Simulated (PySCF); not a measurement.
Choosing a molecule for a target property.

Species are written as SMILES; each is one conformer at its optimised geometry, gas phase, non-relativistic unless stated. Electronic properties by PySCF.

The conformers computed, where there is a choice (atom-mapped SMILES and torsion angles):
- `[O:1]=[C:2]([F:3])[c:4]1[cH:5][cH:6][cH:7][s:8]1`: O1–C2–C4–C5 180°
- `[CH3:1][CH:2]([CH3:3])[PH:4][CH2:5][PH2:6]`: C1–C2–P4–C5 78°, C2–P4–C5–P6 168°, H–P6–C5–P4 -47°, H–P6–C5–P4 45°
- `[O:1]=[CH:2][n+:3]1[cH:4][cH:5][nH:6][cH:7]1`: O1–C2–N3–C4 180°
- `[OH:1][CH2:2][CH2:3][C:4]([F:5])([F:6])[F:7]`: O1–C2–C3–C4 -178°, C2–C3–C4–F5 180°, H–O1–C2–C3 -66°

Problem. Wanted: HOMO energy above -10 eV (wB97X-D/def2-SVPD) and smallest rotational constant above 1.2 GHz (GFN2-xTB), at GFN2-xTB geometries. Which candidate meets both?
A. `CC1=CC[SiH2]1`
B. `CC(C)PCP`
C. `O=C(F)C1=CC=CS1`
D. `O=C[n+]1cc[nH]c1`
E. `FC(F)(F)CCO`

Solution. A. Computed values:
```csv
species,HOMO energy,smallest rotational constant
O=C[n+]1cc[nH]c1,-14.95 eV,1.690 GHz
FC(F)(F)CCO,-10.49 eV,1.438 GHz
O=C(F)C1=CC=CS1,-9.60 eV,1.020 GHz
CC1=CC[SiH2]1,-8.95 eV,2.421 GHz
CC(C)PCP,-8.82 eV,0.864 GHz
```

Problem. Wanted: static isotropic polarisability below 60 au (wB97X-D/def2-SVPD) and lowest triplet excitation (Tamm–Dancoff) above 6 eV (TDA wB97X-D/def2-SVPD), at GFN2-xTB geometries. Which candidate meets both?
A. `CC1=CC[SiH2]1`
B. `OCCC(F)(F)F`
C. `CC(C)PCP`
D. `O=C[n+]1cc[nH]c1`
E. `C1=CC[SiH2]C1`
F. `c1c(scc1)C(F)=O`

Solution. B. Computed values:
```csv
species,static isotropic polarisability,lowest triplet excitation (Tamm–Dancoff)
OCCC(F)(F)F,45.1 au,7.20 eV
O=C[n+]1cc[nH]c1,55.0 au,4.15 eV
C1=CC[SiH2]C1,70.0 au,4.59 eV
CC1=CC[SiH2]1,72.2 au,4.40 eV
c1c(scc1)C(F)=O,78.1 au,3.35 eV
CC(C)PCP,102.4 au,5.51 eV
```

Problem. Wanted: lowest singlet excitation below 6.6 eV (TDDFT wB97X-D/def2-SVPD) and dipole moment below 3 D (wB97X-D/def2-SVPD), at GFN2-xTB geometries. Which candidate meets both?
A. `O=C(F)c1cccs1`
B. `C(F)(F)(F)CCO`
C. `C1[SiH2]CC=C1`
D. `CC(C)PCP`

Solution. D. Computed values:
| species | lowest singlet excitation | dipole moment |
| --- | --- | --- |
| O=C(F)c1cccs1 | 5.00 eV | 4.58 D |
| CC(C)PCP | 6.35 eV | 1.74 D |
| C1[SiH2]CC=C1 | 6.83 eV | 0.16 D |
| C(F)(F)(F)CCO | 7.47 eV | 2.02 D |

Problem. Wanted: electronic spatial extent ⟨r²⟩ about the centre of nuclear charge above 1200 bohr² (wB97X-D/def2-SVPD) and HOMO–LUMO gap below 11 eV (wB97X-D/def2-SVPD), at GFN2-xTB geometries. Which candidate meets both?
A. `c1c(scc1)C(F)=O`
B. `CC1=CC[SiH2]1`
C. `CC(C)PCP`
D. `O=C[n+]1cc[nH]c1`
E. `OCCC(F)(F)F`
F. `C1=CC[SiH2]C1`

Solution. C. Computed values:
```csv
species,electronic spatial extent ⟨r²⟩ about the centre of nuclear charge,HOMO–LUMO gap
C1=CC[SiH2]C1,508 bohr²,11.07 eV
CC1=CC[SiH2]1,563 bohr²,10.85 eV
O=C[n+]1cc[nH]c1,657 bohr²,9.79 eV
OCCC(F)(F)F,831 bohr²,12.45 eV
c1c(scc1)C(F)=O,1038 bohr²,9.01 eV
CC(C)PCP,1364 bohr²,10.63 eV
```

Timing: 6 timed runs behind this (TDDFT wB97X-D/def2-SVPD; inputs of 11 to 18 atoms) took 16 to 78 s of wall time each (median 39 s), on one thread of AMD EPYC or Arm Neoverse N1 (where recorded). Some hosts were shared with other jobs, which can slow a run.
